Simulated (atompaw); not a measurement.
# How hard is this magnesium PAW (atompaw) potential?

Mg, PAW, made with atompaw 4.2.0.5 (PBE, scalar-relativistic). Core [He] 2s2, reference 2p6 3s0 3p0 (charge +2). Waves: 3s (bound, empty): rc 1.70 bohr; 3s channel at 0.8 Ry: rc 1.70 bohr; 2p (bound): rc 0.90 bohr; 3p (bound, empty): rc 1.35 bohr; 3d channel at 0.3 Ry: rc 1.70 bohr; 3d channel at 2.8 Ry: rc 1.70 bohr. Local part: bessel scheme, radius 1.35 bohr. Core correction: smooth core density matched at 1.35 bohr. Augmentation charge: besselshape compensation charge, radius 1.45 bohr; PAW radius 1.70 bohr; waves and projectors: custom polynom vanderbiltortho.

The pseudo-atom Hamiltonian at the reference potential is diagonalised in spherical Bessel functions j_l(qr) that vanish at 20 bohr, with q² up to the cutoff. All-electron valence levels (Ry): 3s -1.3453, 2p -4.9028, 3p -0.9472.

Problem. How do the lowest levels (Ry) of each channel move with the cutoff, and are there ghosts?

Solution.

```csv
cutoff (Ry),s #1,s #2,p #1,p #2,p #3,d #1,d #2,f #1,f #2,Σ f·Δε (mRy)
8,-5.4672,-1.2511,-0.9317,-0.4005,-0.2204,-0.5132,-0.2762,-0.2521,-0.1366,23826.5
21,-8.5958,-1.3451,-0.9579,-0.4079,-0.2246,-0.5202,-0.2795,-0.2521,-0.1367,23669.2
45,-8.7345,-1.3453,-4.4834,-0.9470,-0.4073,-0.5204,-0.2796,-0.2521,-0.1367,2516.1
70,-8.7365,-1.3453,-4.8766,-0.9472,-0.4075,-0.5204,-0.2796,-0.2521,-0.1367,156.7
120,-8.7376,-1.3453,-4.9009,-0.9472,-0.4075,-0.5204,-0.2796,-0.2521,-0.1367,10.8
230,-8.7378,-1.3453,-4.9027,-0.9472,-0.4075,-0.5204,-0.2796,-0.2521,-0.1367,0.5
400,-8.7379,-1.3453,-4.9028,-0.9472,-0.4075,-0.5204,-0.2796,-0.2521,-0.1367,0.0
```

Result: ghost state, extra bound levels that the all-electron valence spectrum of the same l lacks: s at -118.9 eV (a true bound ghost makes a file unfit for plane-wave use); 10 mRy is reached at 140 Ry and 1 mRy at 180 Ry.

The atompaw run behind this took 1.2 s of wall time on one thread (processor not recorded).
